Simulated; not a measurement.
Starting geometry of a relaxation: Neopentasilane (intended: SMILES [SiH3][Si]([SiH3])([SiH3])[SiH3]), torsions set: Si1-Si2-Si3-H9 = 120 deg, Si1-Si2-Si4-H12 = 60 deg.

```xyz
17

Si    -0.3863    -0.8797    -2.1345
Si    -0.0029     0.0001     0.0033
Si    -0.0267     2.3417    -0.0878
Si    -1.6771    -0.7257     1.4679
Si     2.0904    -0.7358     0.7579
H     -1.6769    -0.4666    -2.6900
H     -0.3822    -2.3440    -2.1464
H      0.6266    -0.4549    -3.1033
H     -1.0671     2.9207     0.7656
H     -0.2753     2.8431    -1.4406
H      1.2394     2.9355     0.3463
H     -1.7212    -2.1853     1.5833
H     -1.5030    -0.2114     2.8273
H     -3.0129    -0.3062     1.0372
H      2.1772    -2.1954     0.8411
H      3.1810    -0.3073    -0.1204
H      2.4175    -0.2294     2.0930
```
Charge 0, spin multiplicity 1.

Method: PBE0/def2-TZVP, restricted.

After 7 energy evaluations the energy has fallen by 11.54 kJ/mol and the intended bonds are there. The end point (C3v, one SiH3 group eclipsed): first-order saddle, 81i cm⁻¹. The set torsions now read 120, 60°. The lowest imaginary mode moves mainly H11, H9, H10. The symmetry of the start probably held the run here.
Displaced along the imaginary mode, the structure relaxes by a further 2.99 kJ/mol and now the bonds are those of the previous point (now against before: another conformation, H–Si–Si–Si torsions 60° against 0/60°). The end point (Td): minimum. The set torsions now read -180, 60°.

Final geometry:
```xyz
17

Si    -0.2708    -0.8728    -2.1560
Si     0.0003    -0.0012    -0.0001
Si    -0.0219     2.3380    -0.0960
Si    -1.7504    -0.7407     1.3673
Si     2.0435    -0.7252     0.8847
H     -1.5643    -0.4212    -2.7368
H     -0.2613    -2.3604    -2.1177
H      0.8333    -0.4138    -3.0419
H      0.1525     2.9132     1.2651
H     -1.3148     2.8201    -0.6527
H      1.0816     2.8303    -0.9641
H     -1.7542    -2.2268     1.4439
H     -1.5978    -0.1949     2.7432
H     -3.0591    -0.2903     0.8205
H      2.0794    -2.2112     0.9542
H      3.1703    -0.2626     0.0297
H      2.2342    -0.1810     2.2565
```

Bonds are judged by distance (1.2 times the sum of covalent radii, 1.32 for bridging hydrogen, 1.5 where pieces are held stiffly; atoms across a flat four-ring of two O, N, S or halogen bridges, and doubly bridged s-block atoms, are not joined).
